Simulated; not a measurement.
Question: These are the eigenvalues of the occupied orbitals of an atom or ion with whole-number occupations (eV). Method: scalar-relativistic Kohn-Sham, Slater X-alpha with alpha = 0.667, spin-polarised, spherical densities, point nucleus; computed with a radial shooting solver on a logarithmic mesh with Libxc functionals.

| orbital | eigenvalue |
|---|---|
| 1s | -101345.8 |
| 2s | -18543.64 |
| 2p | -15674.63 |
| 3s | -4576.279 |
| 3p | -3768.199 |
| 3d | -3007.091 |
| 4s | -1108.927 |
| 4p | -844.5212 |
| 4d | -558.5688 |
| 4f | -247.9300 |
| 5s | -225.5708 |
| 5p | -147.2461 |
| 5d | -61.4466 |
| 6s | -32.6252 |
| 6p | -16.2960 |

Which element is it, and in what charge state? The configuration may be excited. Open shells, if any, are filled with parallel spins first.

Answer: Z = 87, francium, charge +1: Fr+ in [Rn]. The list shows which subshells hold electrons but not how many an open one holds; the 1s level, -3724.4 hartree, gives Z - s = 86.3 by -(Z - s)^2/2, which with screening and relativity narrows Z to a few neighbours, and the depths of the outer levels then fix element, charge and occupations together.

Cost: the calculation behind this needed 0.31 s on one thread (processor not recorded).
